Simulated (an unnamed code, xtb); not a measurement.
One start relaxed at several levels (xtb for GFN2-xTB, else the unnamed code in def2-TZVP; the unnamed code runs restricted): CH8OSi2 (intended: SMILES C[SiH2][SiH2]O), all coordinates scaled by 1.40.

```xyz
12

C     -1.0408    -1.2187     2.0699
Si     0.9496    -1.1228     0.3804
Si     0.3173     0.9833    -1.8403
O      0.0016     3.1379    -0.8261
H     -0.7306    -2.2643     3.1754
H     -2.3373    -1.6275     1.3188
H     -1.2364     0.1789     2.7183
H      2.6674    -0.5766     1.3742
H      1.2084    -2.9737    -0.4822
H     -1.4001     0.4306    -2.8319
H      1.8870     1.0693    -3.1697
H     -0.2861     3.9833    -1.8865
```
Charge 0, spin multiplicity 1.

Bonds are judged by distance (1.2 times the sum of covalent radii, 1.32 for bridging hydrogen, 1.5 where pieces are held stiffly; atoms across a flat four-ring of two O, N, S or halogen bridges, and doubly bridged s-block atoms, are not joined).

```
level                                                       first stationary point  lowering from it (kcal/mol)  final structure  point group  C–Si bonds (Å)  O–Si bonds (Å)  Si–Si bonds (Å)  lowest mode (cm⁻¹)  rough cost (core-s, shared machine)
------------  --------------------------------------------------------------------  ---------------------------  ---------------  -----------  --------------  --------------  ---------------  ------------------  -----------------------------------
GFN2-xTB      very flat minimum (lowest mode 6 cm⁻¹; its symmetry is not resolved)                          0.0       same bonds           C1           1.903           1.633            2.301                   6                                    -
PBE                                                                        minimum                          0.0       same bonds           C1           1.889           1.677            2.350                  52                                  200
B3LYP (VWN5)                                                               minimum                          0.0       same bonds           C1           1.885           1.664            2.351                  54                                  300
```

GFN2-xTB: Another start of this set ends 0.70 kcal/mol lower at this level (same bonds; that end against this one: another conformation, C–Si–Si–O torsions 179° against 67°; Cs).
